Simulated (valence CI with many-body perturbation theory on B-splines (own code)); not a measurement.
U⁺: key properties

Computed by relativistic CI+MBPT: five valence electrons over a frozen Dirac-Fock core [Rn], radial functions for each j: 7 s, 7 p, 7 d, 7 f, 4 g, 2 h, with the one-electron correlation potential Σ1 (screened to all orders), the two-electron term Σ2, the three-electron term Σ3, Breit, model QED; selected single and double excitations, second order for the rest (own B-spline code, finite nucleus).

With an open or low-lying f shell, different configurations can be misplaced against each other by up to about 5,000 cm⁻¹. Among the levels kept, up to 1800 cm⁻¹ of a level comes from second order outside the variational space, and about a tenth of that is noise between levels of different J, which matters for small intervals. Only levels of the ground parity were solved; by the run's estimate the other parity begins above the list, which can be wrong where configurations are misplaced.

Levels are named by their leading jj configuration (3d3/2^4 stands for four electrons in 3d with j = 3/2), which in mixed levels can hold well under half, so a name can repeat and another be missing.

Rates and lifetimes use the calculated energies. Strong lines usually hold to 10 to 20 %, long lifetimes can be off by a factor of two.

(1) What is the ground level?

(2) What is the ionisation energy?

(3) How well does LS coupling describe the low levels?

(4) What are the static dipole polarisabilities of the lowest levels?

## Answers

(1) (5f5/2^3 7s^2) J=9/2, composition 72 % 5f3 7s2 4I° + 14 % 5f3 7s2 2H° + 3 % 5f3 6d2 4I°, g = 0.760.

(2) 11.667 eV; NIST lists 11.6 ± 0.4 eV (measured).

(3) Among the lowest 20 levels the leading LS term, summed over configurations, holds 53 % on average. For single configurations the figures are 48 % in LS and 61 % in jj coupling. Terms mix most in the J = 7/2 level at 5691 cm⁻¹, where the leading one holds 26 %.

(4) (5f5/2^3 7s^2) J=9/2 92.0 (tensor 2.3); (5f5/2^3 6d3/2 7s) J=11/2 80.7 (tensor -7.7); (5f5/2^3 6d3/2 7s) J=9/2 81.0 (tensor 2.1); (5f5/2^3 6d3/2 7s) J=13/2 77.8 (tensor 7.2) bohr³, of which the core gives 5.03.

The run behind this took 30 min (wall time) on one thread of Arm Neoverse V1. The host was shared with other jobs.
